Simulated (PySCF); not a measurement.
**Radial density of Cm⁸³⁺ (curium, charge +83)**

MN15, [Ne] 3s2 3p1, 2P determinant. All numbers are calculated (PySCF 2.14, the non-relativistic Hamiltonian (point nucleus), in an uncontracted even-tempered set (16 s from 30 bohr⁻², ratio 2.5; 10 p from 39 bohr⁻², ratio 2.5; 4 d from 150 bohr⁻², ratio 2.7; 4 f from 220 bohr⁻², ratio 2.7)).

```tsv
r (bohr)	4πr²ρ (e/bohr)	4πr²(ρα − ρβ)
0.000242	0.4547	0.0000
0.000408	1.246	-0.0001
0.000686	3.338	-0.0002
0.00115	8.621	-0.0005
0.00194	20.93	-0.0003
0.00326	45.81	0.0054
0.00549	84.43	0.0480
0.00923	118.2	0.2788
0.0155	114.7	1.1824
0.0261	109.2	3.0048
0.0439	146.7	2.3788
0.0739	81.92	0.4773
0.124	31.90	8.7575
0.209	9.860	2.7952
0.352	0.1395	0.0279
```

A non-relativistic calculation at this Z misses sizeable relativistic shifts. Spin-orbit coupling, absent here, splits the open shell strongly.
